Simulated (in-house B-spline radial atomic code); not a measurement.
Levels of two electrons outside the [He] 2s2 2p6 core along the 12-electron series, above the ground level 3s2 J0; labels give the leading configuration and J, and a prime marks the next level of the same label. Computed with an all-electron radial atomic-structure program (B-spline basis): configuration interaction with many-body perturbation theory for the core, Breit and QED.

| ion | Z | first ionisation energy (eV) | excitation of 3s3p J1 (eV) | core correlation Breit and QED part of 3s3p J1 (eV) | excitation of 3p2 J1 (eV) | core correlation Breit and QED part of 3p2 J1 (eV) | excitation of 3s3p J2 (eV) | core correlation Breit and QED part of 3s3p J2 (eV) | excitation of 3s3d J1 (eV) | core correlation Breit and QED part of 3s3d J1 (eV) |
| --- | --- | --- | --- | --- | --- | --- | --- | --- | --- | --- |
| Os64+ | 76 | 7472.4 | 161.98 | -1.1455 | 751.26 | -6.4149 | 564.28 | -5.4353 | 785.67 | -7.8044 |
| Ir65+ | 77 | 7714.9 | 165.5 | -1.1875 | 785.36 | -6.7459 | 594.45 | -5.7559 | 819.5 | -8.1988 |
| Pt66+ | 78 | ? | ? | ? | ? | ? | ? | ? | ? | ? |
| Au67+ | 79 | 8214.7 | 172.66 | -1.2713 | 858.18 | -7.4508 | 659.29 | -6.4437 | 891.69 | -9.0414 |
| Hg68+ | 80 | ? | ? | ? | ? | ? | ? | ? | ? | ? |
| Tl69+ | 81 | 8734.7 | 180.03 | -1.3562 | 937.72 | -8.2207 | 730.61 | -7.2006 | 970.43 | -9.959 |
| Pb70+ | 82 | 9002.5 | 183.79 | -1.3966 | 980.18 | -8.6289 | 768.88 | -7.6062 | 1012.44 | -10.449 |
| Bi71+ | 83 | ? | ? | ? | ? | ? | ? | ? | ? | ? |
| Po72+ | 84 | 9554.1 | 191.45 | -1.4759 | 1070.87 | -9.4978 | 851.04 | -8.4756 | 1102.12 | -11.492 |
| At73+ | 85 | 9838.2 | 195.42 | -1.5146 | 1119.39 | -9.9622 | 895.16 | -8.9432 | 1150.02 | -12.05 |
| Rn74+ | 86 | 10127.8 | 199.25 | -1.5447 | 1169.7 | -10.43 | 941.2 | -9.4246 | 1199.86 | -12.623 |
| Fr75+ | 87 | 10423.2 | 203.28 | -1.579 | 1222.58 | -10.932 | 989.59 | -9.9367 | 1252.07 | -13.229 |
| Ra76+ | 88 | 10724.4 | 207.34 | -1.6078 | 1277.77 | -11.446 | 1040.27 | -10.468 | 1306.58 | -13.857 |
| Ac77+ | 89 | 11031.7 | 211.56 | -1.6395 | 1335.65 | -11.992 | 1093.48 | -11.031 | 1363.64 | -14.517 |

(1) Fill in the row of Pt66+.

(2) Fill in the row of Hg68+.

(3) Fill in the row of Bi71+.

Results:

(1) first ionisation energy (eV): 7962.3; excitation of 3s3p J1 (eV): 169.05; core correlation Breit and QED part of 3s3p J1 (eV): -1.229; excitation of 3p2 J1 (eV): 820.96; core correlation Breit and QED part of 3p2 J1 (eV): -7.0902; excitation of 3s3p J2 (eV): 626.09; core correlation Breit and QED part of 3s3p J2 (eV): -6.0915; excitation of 3s3d J1 (eV): 854.81; core correlation Breit and QED part of 3s3d J1 (eV): -8.6108.

(2) first ionisation energy (eV): 8472.1; excitation of 3s3p J1 (eV): 176.31; core correlation Breit and QED part of 3s3p J1 (eV): -1.3147; excitation of 3p2 J1 (eV): 897.06; core correlation Breit and QED part of 3p2 J1 (eV): -7.8284; excitation of 3s3p J2 (eV): 694.1; core correlation Breit and QED part of 3s3p J2 (eV): -6.8132; excitation of 3s3d J1 (eV): 930.2; core correlation Breit and QED part of 3s3d J1 (eV): -9.4904.

(3) first ionisation energy (eV): 9275.6; excitation of 3s3p J1 (eV): 187.6; core correlation Breit and QED part of 3s3p J1 (eV): -1.4363; excitation of 3p2 J1 (eV): 1024.55; core correlation Breit and QED part of 3p2 J1 (eV): -9.0545; excitation of 3s3p J2 (eV): 809.01; core correlation Breit and QED part of 3s3p J2 (eV): -8.0314; excitation of 3s3d J1 (eV): 1056.31; core correlation Breit and QED part of 3s3d J1 (eV): -10.96.

Run times: 14 timed runs behind this took 32 s to 2.3 min of wall time each (median 68 s), on one thread (processor not recorded).
